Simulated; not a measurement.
Reactions of C2H5FOSi, SMILES `C=C(F)[SiH2]O`.

Gas-phase electronic energies from the program, PBE0-D4/def2-TZVP geometries. CCSD(T)/CBS is the MP2 limit (def2-TZVPP, def2-QZVPP) plus CCSD(T) − MP2 in def2-TZVPP, frozen cores. This one scheme is used for every species. Functionals use def2-TZVPP. Scalar relativity is left out up to krypton. Each species was taken in one conformer, which may not be the lowest.

```json
{"reaction": "`C=C(F)[SiH2]O` + `[OH][AlH2]` → `[OH][AlH][SiH2]O` + `C=CF`", "PBE0-D4 (eV)": "0.01", "ωB97M-V (eV)": "0.19", "MP2/CBS(def2) (eV)": "0.19", "CCSD(T)/CBS(def2) (eV)": "0.12"}
{"reaction": "`C=C(F)[SiH2]O` + `[NH2][ZnH]` → `O[SiH2][NH][ZnH]` + `C=CF`", "PBE0-D4 (eV)": "-0.91", "ωB97M-V (eV)": "-0.95", "MP2/CBS(def2) (eV)": "-0.97", "CCSD(T)/CBS(def2) (eV)": "-0.96"}
{"reaction": "`C=C(F)[SiH2]O` + `C[SiH](O)O` → `C[SiH](O)O[SiH2]O` + `C=CF`", "PBE0-D4 (eV)": "-1.31", "ωB97M-V (eV)": "-1.37", "MP2/CBS(def2) (eV)": "-1.39", "CCSD(T)/CBS(def2) (eV)": "-1.38"}
{"reaction": "`C=C(F)[SiH2]O` + `O[Si](O)(O)S` → `O[SiH2]S[Si](O)(O)O` + `C=CF`", "PBE0-D4 (eV)": "-0.91", "ωB97M-V (eV)": "-0.87", "MP2/CBS(def2) (eV)": "-0.92", "CCSD(T)/CBS(def2) (eV)": "-0.86"}
{"reaction": "`C=C(F)[SiH2]O` + H–F → `O[SiH2]F` + `C=CF`", "PBE0-D4 (eV)": "-1.54", "ωB97M-V (eV)": "-1.63", "MP2/CBS(def2) (eV)": "-1.61", "CCSD(T)/CBS(def2) (eV)": "-1.60"}
{"reaction": "`C=C(F)[SiH2]O` + `C=N` → `C=NC(=C)F` + silanol", "PBE0-D4 (eV)": "0.05", "ωB97M-V (eV)": "0.15", "MP2/CBS(def2) (eV)": "0.13", "CCSD(T)/CBS(def2) (eV)": "0.15"}
{"reaction": "`C=C(F)[SiH2]O` + `N[SiH2]OCO` → `C=C(F)[SiH](O)O` + `CO[SiH2]N`", "PBE0-D4 (eV)": "-1.62", "ωB97M-V (eV)": "-1.68", "MP2/CBS(def2) (eV)": "-1.79", "CCSD(T)/CBS(def2) (eV)": "-1.72"}
{"reaction": "`C=C(F)[SiH2]O` + `[SiH3]CS` → `O[SiH2]SC[SiH3]` + `C=CF`", "PBE0-D4 (eV)": "-0.70", "ωB97M-V (eV)": "-0.65", "MP2/CBS(def2) (eV)": "-0.73", "CCSD(T)/CBS(def2) (eV)": "-0.67"}
{"reaction": "`C=C(F)[SiH2]O` + H–F → `C=C(F)F` + silanol", "PBE0-D4 (eV)": "0.52", "ωB97M-V (eV)": "0.52", "MP2/CBS(def2) (eV)": "0.76", "CCSD(T)/CBS(def2) (eV)": "0.68"}
```

Largest T1 diagnostic: 0.016, for `[NH2][ZnH]`.

Wall times of runs on species here (2 to 14 atoms): PBE0-D4/def2-TZVPP single point (21 runs), 0.15 to 6 s each on 2 to 4 threads, plus one NVIDIA H100 GPU for 2 of the runs; wB97M-V/def2-TZVPP single point (21 runs), 0.55 to 21 s each on 2 to 4 threads, plus one NVIDIA H100 GPU for 2 of the runs; PBE0-D4/def2-TZVP relaxation (21 runs), 0.76 s to 2.1 min each on 2 to 4 threads, plus one NVIDIA H100 GPU for 3 of the runs; PBE0-D4/def2-TZVP vibrational analysis (14 runs), 1.2 s to 3.1 min each on 2 to 4 threads. They ran on various AMD EPYC, Arm Neoverse and Intel Xeon processors (where recorded). Some hosts and some GPUs were shared with other jobs. The program was a development build.
